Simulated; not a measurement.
Relaxation path of GeC(CH3)2 (start arrangement: one intended bridge). Method: B3LYP (VWN5)-D3(BJ)/def2-TZVP, restricted as run.

```xyz
10

Ge    -0.5011     0.0000    -1.9959
C     -0.5011     0.0000    -0.0359
C     -1.2611     0.0000     1.2865
H     -2.3339     0.0000     1.0910
H     -0.9976    -0.8929     1.8590
H     -0.9976     0.8929     1.8590
C      1.3752     0.0000    -1.0159
H      1.7390     0.0000     0.0116
H      1.7390    -0.8898    -1.5297
H      1.7390     0.8898    -1.5297
```
Charge 0, spin multiplicity 1.

Energy above the end point at the optimiser's evaluations (trial steps that it rejected included):

(evaluation, kcal/mol): (1, 63.02); (2, 40.24); (4, 28.36); (5, 19.95); (6, 14.64); (8, 2.88); (9, 1.06); (11, 0.57); (12, 0.05); (13, 0.01); (15, 0.00); (16, 0.00)

Distances along the way (Å):

```tsv
evaluation	Ge1–C7	C2–C7
1	2.12	2.12
4	2.29	2.02
7	2.66	1.57
10	2.99	1.52
13	3.01	1.51
16	3.02	1.51
```

Outcome: the atoms rearrange to a network that is three-dimensional, 9 bonds (1 C with 3 neighbours, 2 C with 4 neighbours, 1 Ge with 1 neighbour); first-order saddle, 224i cm⁻¹ (Cs). The multiplicity was held at 1; other spin states were not compared, and one may lie lower. The symmetry of the start probably held the run here. Following the imaginary mode down leads 3.02 kcal/mol lower, to a minimum (three-dimensional, 9 bonds (1 C with 3 neighbours, 2 C with 4 neighbours, 1 Ge with 1 neighbour) C[C](C)=[Ge]; C2v).
